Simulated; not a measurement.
Spin states of [CH3Si]+ as the isomer H2C–SiH+ (two H on carbon, one on silicon), started from a rough xTB geometry. Each multiplicity (1, 3) was relaxed separately, from its own r2SCANh/def2-TZVP geometry; that of the singlet:

```xyz
5

C     -0.6490     0.0802     0.0801
Si     0.9611    -0.1492    -0.5386
H     -1.3476    -0.7561     0.1401
H     -1.1401     1.0522     0.0090
H      2.1755    -0.2271     0.3093
```

Charge 1. Energies are electronic, without zero-point terms. Only these multiplicities were tried. The multiplicity alone is fixed; the spatial state is the one that the search reached.

Results with frozen-core CCSD(T)/def2-TZVP (restricted for the singlet, unrestricted otherwise):

| state | ΔE (kcal/mol) | <S²> of the reference | point group | bonding | Hessian |
|---|---|---|---|---|---|
| singlet | 0.0 | 0.00 | Cs | same bonds, pyramidal, angles summing to 353° | minimum |
| triplet | 12.8 | 2.01 | Cs | same bonds, trigonal planar | minimum |

- singlet: distances C1–Si2 1.741 Å, C1–H3 1.096 Å, C1–H4 1.095 Å; angles at C1 114, 120, 120°.
- triplet: distances C1–Si2 1.809 Å, C1–H3 1.092 Å, C1–H4 1.089 Å; angles at C1 117, 121, 122°.

singlet: The log notes that the restricted HF determinant, a minimum among restricted ones, is lowered by spin polarisation, as is common in HF with low-lying triplets, stretched bonds or diradicals.
singlet: The T1 diagnostic is 0.033, a warning sign for a single-reference method.
